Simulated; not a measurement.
Species: Ir I. Configuration: [Xe] 4f14 5d7 6s2.

Calculated with a radial shooting solver on a logarithmic mesh with Libxc functionals: Dirac Kohn-Sham, BLYP, spin-unpolarised, spherical densities, point nucleus; open shells fill j = l - 1/2 first.

Energy parts (eV):
| part | energy |
|---|---|
| total | -485970.53 |
| kinetic | 554029.54 |
| electron-nucleus | -1219900.07 |
| Hartree | 189421.74 |
| exchange-correlation | -9521.75 |

Orbitals (lengths in bohr, moments of r in powers of bohr; <r^-3> diverges for s and p1/2; r(max) is where P^2 peaks; r(90%) holds 90 % of the orbital's charge):
\begin{tabular}{lrrrrrr}
orbital & occ. & eigenvalue (eV) & r(90%) & <r^-3> & r(max) & <1/r> \\ \hline
1s1/2 & 2 & -76028.18 & 0.0318 & - & 0.01081 & 92.27 \\
2s1/2 & 2 & -13289.38 & 0.114 & - & 0.06249 & 22.58 \\
2p1/2 & 2 & -12729.19 & 0.100 & - & 0.04619 & 22.53 \\
2p3/2 & 4 & -11100.90 & 0.111 & 18750 & 0.05336 & 18.59 \\
3s1/2 & 2 & -3107.428 & 0.279 & - & 0.1759 & 8.287 \\
3p1/2 & 2 & -2856.749 & 0.271 & - & 0.1644 & 8.199 \\
3p3/2 & 4 & -2500.235 & 0.292 & 4313 & 0.1790 & 7.175 \\
3d3/2 & 4 & -2082.143 & 0.265 & 750.4 & 0.1397 & 7.072 \\
3d5/2 & 6 & -2005.110 & 0.271 & 628.8 & 0.1437 & 6.835 \\
4s1/2 & 2 & -662.2737 & 0.608 & - & 0.3976 & 3.497 \\
4p1/2 & 2 & -556.5700 & 0.620 & - & 0.3964 & 3.386 \\
4p3/2 & 4 & -472.2074 & 0.669 & 1022 & 0.4268 & 3.030 \\
4d3/2 & 4 & -299.0876 & 0.706 & 158.0 & 0.4210 & 2.822 \\
4d5/2 & 6 & -283.4340 & 0.723 & 129.5 & 0.4305 & 2.739 \\
5s1/2 & 2 & -97.3873 & 1.40 & - & 0.8912 & 1.393 \\
5p1/2 & 2 & -64.1978 & 1.55 & - & 0.9467 & 1.264 \\
4f5/2 & 6 & -63.2547 & 0.863 & 25.73 & 0.3925 & 2.333 \\
4f7/2 & 8 & -60.1354 & 0.876 & 24.47 & 0.3972 & 2.300 \\
5p3/2 & 4 & -50.5847 & 1.70 & 161.7 & 1.028 & 1.135 \\
5d3/2 & 4 & -7.6031 & 2.66 & 12.79 & 1.280 & 0.7892 \\
5d5/2 & 3 & -6.3888 & 2.81 & 9.949 & 1.322 & 0.7534 \\
6s1/2 & 2 & -6.2235 & 4.38 & - & 2.404 & 0.4374 \\
6p1/2 & 0 & -1.6198 & 6.71 & - & 3.200 & 0.3020 \\
\end{tabular}

The highest occupied level is 6s1/2 at -6.223 eV. The density falls to 0.001 e/bohr^3 at r = 4.54 bohr.

The run behind this needed 0.15 s on one thread (processor not recorded).
